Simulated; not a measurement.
Results of a calculation; reference values are marked as such.
Coulomb parameter of the 6d shell of neutral bohrium in the model configuration [Rn] 5f14 6d6 7s1, as a second difference U = [E(n + 0.25) + E(n - 0.25) - 2 E(n)] / (0.25)^2 with all orbitals relaxed. "Bare": the charge of the atom changes with n. "Screened": the 7s shell takes up the change at fixed total charge, which measures U(6d,6d) + U(7s,7s) - 2 U(6d,7s). Code: a radial shooting solver on a logarithmic mesh with Libxc functionals. Model: Dirac Kohn-Sham, PBE, spin-unpolarised, spherical densities, point nucleus; open shells are shared between the two j in proportion to 2j + 1.

| case | configuration | E - E(n) (eV) |
|---|---|---|
| start | [Rn] 5f14 6d6 7s1 | 0.000 |
| bare +0.25 | [Rn] 5f14 6d6.25 7s1 | -0.744 |
| bare -0.25 | [Rn] 5f14 6d5.75 7s1 | 1.195 |
| screened +0.25 | [Rn] 5f14 6d6.25 7s0.75 | 0.798 |
| screened -0.25 | [Rn] 5f14 6d5.75 7s1.25 | -0.783 |

U(bare) = 7.215 eV, U(screened by 7s) = 0.236 eV. The step up makes a negative ion, whose loosely bound charge lowers the bare value.

Run times: 5 timed runs behind this took 0.26 to 0.28 s of wall time each (median 0.26 s), on one thread (processor not recorded).
